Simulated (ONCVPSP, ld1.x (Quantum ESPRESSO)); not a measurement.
**Pseudopotentials across the periodic table**

Generated with ld1.x 7.5 (TM, RRKJ, ultrasoft, PAW), atompaw 4.2 or ONCVPSP 4.0.1. The cutoff is in Ry: for ld1.x and atompaw files where the sum of valence levels is converged to 10 mRy in a Bessel basis, for ONCV files where the hardest occupied wave has 1 mHa per electron of residual kinetic energy. The error is the largest all-electron minus pseudo excitation energy over each file’s own four to seven test configurations (ionisations up to +4, promotions, holes and added fractions of an electron), all of which were solved. The labels leave out finer settings (local radius, basis sizes, second energies), which also bear on the numbers. Spin-polarised tests are not counted. The rows are a selection from randomly drawn settings: files with unsolved tests, undetermined cutoffs or missed reference levels are left out.

A true bound ghost makes a file unfit for plane-wave use even where its test errors are small: the radial tests pick states by their node count and pass the ghost by.

```csv
element,potential,cutoff (Ry),largest error (meV),bound ghosts
O,"TM, PBE, scalar-relativistic, rc 0.76/1.30 (sp), local s, core correction no, reference 2s2 2p4",90,+1495,none
Cr,"ONCV, PBE, scalar-relativistic, rc 1.60/1.20/1.90 (spd), local smoothed, core correction no, reference 3s2 3p6 3d4 4s2, qcut 5.7/9.5/6.8, projectors 3/2/2",52,+111,none
Ru,"ONCV, PBE, scalar-relativistic, rc 1.30/1.30/1.25/1.25 (spdf), local d, core correction yes, reference 4s2 4p6 4d7 5s0.5, qcut 6.9/6.4/7.7/8.5, projectors 2/2/0/2",112,+13,none
Sb,"ONCV, revPBE, scalar-relativistic, rc 1.50/1.35/1.45 (spd), local smoothed, core correction yes, reference 4s2 4p6 4d10 5s1 5p4, qcut 9.8/12/10.7, projectors 2/2/2",86,-4.4,s
I,"ONCV, PBE, scalar-relativistic, rc 1.05/1.20/1.10 (spd), local smoothed, core correction yes, reference 4s2 4p6 4d10 5s2 5p5, qcut 10.2/10.8/12.2, projectors 2/2/2",109,-27,none
Ce,"ONCV, PBEsol, scalar-relativistic, rc 2.70/2.50/4.00 (spd), local smoothed, core correction yes, reference 5s2 5p6 5d2 6s1, qcut 5.5/5.8/3.7, projectors 2/2/2",18,+12,none
At,"ONCV, PBEsol, scalar-relativistic, rc 1.85/2.20/1.85 (spd), local smoothed, core correction yes, reference 5d10 6s2 6p5, qcut 3.1/3.8/8.9, projectors 3/2/2",82,-21,none
```

**Question.** Fill in the row for At: ONCV, PBEsol, non-relativistic, rc 2.10/2.30/1.10 (spd), local smoothed, core correction yes, reference 5d10 6s2 6p5, qcut 3/2.9/8, projectors 1/2/2.

**Answer.** cutoff 57 Ry, largest error -271 meV, bound ghosts: s, p.

Cost: 8 timed runs behind this took 2 to 7.2 s of wall time each (median 5.8 s), on one thread (processor not recorded).
